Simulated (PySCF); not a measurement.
**A survey of ²⁹Si NMR shifts**

Single conformer, non-relativistic Hamiltonian, fast rotation and ring inversion assumed for equivalent nuclei, no solvent model. PBE0/pcSseg-1 with gauge-including orbitals; GFN2-xTB structure; PySCF.

Shieldings were converted by a linear fit to measured shifts: ²⁹Si: δ = 279.94 − 0.822σ (rms 8.9 ppm, 72 shifts, 25.8 ppm with the 6 outliers that the fit left out vs TMS, solution or neat liquid). A few per cent of atoms miss by over 2 rms, more outside the fitted compound classes.

(1) Give the ²⁹Si shifts of `CC[C@@H](OC)[Si@@H](N)O[SiH3]`, `CC(C)[Si@@H](C=O)[C@@H](C)F`, `C[Si@@H](OC=O)SC1(C)CC1`.

(2) Match the shifts -1.3, -29.2, -40.0, -64.2, -78.0, -110.4 ppm to `CC[SiH2]CC(F)(F)F`, `C=C(C)[C@@]1(CO)C[SiH2]1`, `C[C@@H](CF)C(F)(F)[SiH3]`, `CC[C@](F)([SiH2]F)C(=O)OC`, `C=C1[C@@H](CC)[C@H]1[SiH2]O`, `COC/C(C)=C(\[SiH3])CF`.

Results:

(1) 
```json
{"compound": "[CH3:1][CH2:2][C@@H:3]([O:4][CH3:5])[Si@@H:6]([NH2:7])[O:8][SiH3:9]", "environment": "Si6: silicon bonded to C, N, O, H", "δ (ppm)": "-29.9"}
{"compound": "[CH3:1][CH2:2][C@@H:3]([O:4][CH3:5])[Si@@H:6]([NH2:7])[O:8][SiH3:9]", "environment": "Si9: silicon bonded to O, 3 H", "δ (ppm)": "-46.3"}
{"compound": "CC(C)[Si@@H](C=O)[C@@H](C)F", "environment": "silicon bonded to 3 C, H", "δ (ppm)": "-35.3"}
{"compound": "C[Si@@H](OC=O)SC1(C)CC1", "environment": "silicon bonded to C, O, S, H", "δ (ppm)": "2.6"}
```

(2) -1.3: CC[C@](F)([SiH2]F)C(=O)OC (silicon bonded to C, F, 2 H); -29.2: C=C1[C@@H](CC)[C@H]1[SiH2]O (silicon bonded to C, O, 2 H); -40.0: CC[SiH2]CC(F)(F)F (silicon bonded to 2 C, 2 H); -64.2: C[C@@H](CF)C(F)(F)[SiH3] (silicon bonded to C, 3 H); -78.0: COC/C(C)=C(\[SiH3])CF (silicon bonded to C, 3 H); -110.4: C=C(C)[C@@]1(CO)C[SiH2]1 (silicon bonded to 2 C, 2 H, in a 3-membered ring).

Timing: 9 timed runs behind this (PBE0/pcSseg-1 NMR shielding; inputs of 17 to 24 atoms) took 50 s to 2.3 min of wall time each (median 67 s), on one thread of various Arm Neoverse and Intel Xeon processors. The hosts were shared with other jobs, which can slow a run.
